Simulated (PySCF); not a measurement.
Compound: C3H10B4.
Z-matrix (Å and degrees, PBE0-D3(BJ)/def2-SVP geometry), rows numbered from 1:
```
C 
B   1  1.5241
B   1  2.4795  2   82.75
B   2  1.7770  1  103.33  3    -0.89
B   4  1.7332  2   60.78  1   -46.03
C   1  1.4227  2  117.04  5   -44.09
H   1  1.0954  2  121.87  5   117.11
H   2  1.1991  1  128.46  5  -121.43
H   3  1.1999  4  125.89  5  -119.36
H   4  1.1977  2  129.37  5  -121.24
H   5  1.1973  1  127.57  2   113.56
C   6  1.4999  1  121.30  5   121.59
H  12  1.1009  6  112.36  1   -23.06
H  12  1.0986  6  111.47  1  -145.66
H  12  1.1016  6  109.00  1    96.31
H   2  1.3290  1  114.33  5    94.06
H   3  1.3234  4   49.03  5   156.26
```

The closed-shell ground state was solved at several levels (PySCF, density fitting, gas phase, non-relativistic).

```csv
level,basis functions,total energy (Eh),HOMO (eV),LUMO (eV),gap (eV),dipole (D)
PBE0/pcSseg-1,169,-219.4318,-7.51,-0.28,7.23,1.55
wB97X-D/def2-SVPD,220,-219.5317,-9.28,1.41,10.69,1.53
B3LYP/pcJ-1,289,-219.7654,-7.28,-0.48,6.80,1.53
```

**Question.** What might KT2/pcSseg-1 (169 basis functions) give for the same quantities?

**Answer.** Total energy -223.8876 Eh, HOMO -6.49 eV, LUMO -1.20 eV, gap 5.29 eV, dipole 1.53 D.

**Question.** Over all these levels, which gives the widest orbital gap and which the narrowest?

**Answer.** wB97X-D/def2-SVPD (range-separated hybrid) has the widest, 10.69 eV, and KT2/pcSseg-1 (GGA) the narrowest, 5.29 eV. Functional and basis both differ between the two, so the spread mixes both effects.

**Question.** How far do the dipole and the HOMO energy spread over the levels?

**Answer.** The dipole runs from 1.53 to 1.55 D (mean 1.53 D) and the HOMO from -9.28 to -6.49 eV.

One conformer stands for the species.

Note: wB97X-D ran without an empirical dispersion term, which enters the total energy and its gradient alone.

Wall time of the runs with 17 atoms in the input: PBE0/pcSseg-1 NMR shielding, 26 s; KT2/pcSseg-1 NMR shielding, 29 s; B3LYP/pcJ-1 indirect spin-spin coupling, 68 s; TDDFT wB97X-D/def2-SVPD, 76 s. They ran on one thread of Intel Xeon Platinum 8488C. The times give a sense of scale, and aren't a controlled comparison. The hosts were shared with other jobs.
